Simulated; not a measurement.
Mo2+, 40 electrons, occupied as [Kr] 4d4. All-electron calculation, non-relativistic Kohn-Sham, TPSS, spin-unpolarised, spherical densities, point nucleus; meta-GGA in the generalised Kohn-Sham scheme; relativity is left out, which matters for an element this heavy. Program: a radial shooting solver on a logarithmic mesh with Libxc functionals.

Normalised radial functions P(r) = r R(r), r in bohr:

| r | 3p | 3d | 4d |
|---|---|---|---|
| 0.003507 | 0.0095 | 0.0001 | 0.0000 |
| 0.004018 | 0.0124 | 0.0001 | 0.0000 |
| 0.004603 | 0.0160 | 0.0002 | 0.0000 |
| 0.005274 | 0.0207 | 0.0002 | 0.0001 |
| 0.006042 | 0.0268 | 0.0003 | 0.0001 |
| 0.006922 | 0.0345 | 0.0005 | 0.0002 |
| 0.007868 | 0.0437 | 0.0007 | 0.0002 |
| 0.009014 | 0.0560 | 0.0011 | 0.0003 |
| 0.01033 | 0.0715 | 0.0016 | 0.0005 |
| 0.01183 | 0.0909 | 0.0024 | 0.0007 |
| 0.01355 | 0.1150 | 0.0035 | 0.0010 |
| 0.01553 | 0.1448 | 0.0051 | 0.0015 |
| 0.01779 | 0.1812 | 0.0074 | 0.0022 |
| 0.02038 | 0.2252 | 0.0108 | 0.0032 |
| 0.02335 | 0.2775 | 0.0156 | 0.0046 |
| 0.02654 | 0.3350 | 0.0219 | 0.0065 |
| 0.03041 | 0.4048 | 0.0313 | 0.0093 |
| 0.03484 | 0.4831 | 0.0445 | 0.0133 |
| 0.03991 | 0.5683 | 0.0626 | 0.0187 |
| 0.04573 | 0.6571 | 0.0874 | 0.0260 |
| 0.05239 | 0.7446 | 0.1208 | 0.0359 |
| 0.06002 | 0.8236 | 0.1650 | 0.0490 |
| 0.06877 | 0.8846 | 0.2228 | 0.0661 |
| 0.07879 | 0.9158 | 0.2965 | 0.0878 |
| 0.08955 | 0.9061 | 0.3825 | 0.1129 |
| 0.1026 | 0.8417 | 0.4930 | 0.1449 |
| 0.1175 | 0.7102 | 0.6232 | 0.1822 |
| 0.1347 | 0.5053 | 0.7712 | 0.2237 |
| 0.1543 | 0.2277 | 0.9325 | 0.2676 |
| 0.1768 | -0.1112 | 1.0993 | 0.3106 |
| 0.2025 | -0.4885 | 1.2605 | 0.3483 |
| 0.232 | -0.8703 | 1.4022 | 0.3749 |
| 0.2658 | -1.2151 | 1.5087 | 0.3841 |
| 0.3021 | -1.4680 | 1.5635 | 0.3708 |
| 0.3461 | -1.6280 | 1.5628 | 0.3283 |
| 0.3965 | -1.6572 | 1.4963 | 0.2535 |
| 0.4543 | -1.5592 | 1.3681 | 0.1464 |
| 0.5205 | -1.3588 | 1.1906 | 0.0109 |
| 0.5963 | -1.0945 | 0.9815 | -0.1455 |
| 0.6832 | -0.8114 | 0.7621 | -0.3116 |
| 0.7827 | -0.5511 | 0.5547 | -0.4742 |
| 0.8967 | -0.3403 | 0.3759 | -0.6185 |
| 1.019 | -0.1967 | 0.2424 | -0.7236 |
| 1.168 | -0.0985 | 0.1398 | -0.7915 |
| 1.338 | -0.0436 | 0.0732 | -0.8118 |
| 1.533 | -0.0168 | 0.0344 | -0.7890 |
| 1.756 | -0.0055 | 0.0142 | -0.7286 |
| 2.012 | -0.0015 | 0.0051 | -0.6387 |
| 2.305 | -0.0003 | 0.0016 | -0.5304 |
| 2.641 | -0.0001 | 0.0004 | -0.4167 |
| 3.025 | 0.0000 | 0.0001 | -0.3089 |
| 3.438 | 0.0000 | 0.0000 | -0.2200 |
| 3.939 | 0.0000 | 0.0000 | -0.1428 |
| 4.513 | 0.0000 | 0.0000 | -0.0848 |
| 5.171 | 0.0000 | 0.0000 | -0.0453 |
| 5.924 | 0.0000 | 0.0000 | -0.0214 |

3p: eigenvalue -393.41 eV, 1 radial node at r = 0.169 bohr, <r> = 0.436 bohr, 90 % of the charge inside 0.657 bohr. 3d: eigenvalue -243.06 eV, 0 radial nodes, <r> = 0.415 bohr, 90 % of the charge inside 0.662 bohr. 4d: eigenvalue -20.948 eV, 1 radial node at r = 0.526 bohr, <r> = 1.70 bohr, 90 % of the charge inside 2.68 bohr.

Run time: the calculation behind this needed 0.11 s (wall time) on one thread (processor not recorded).
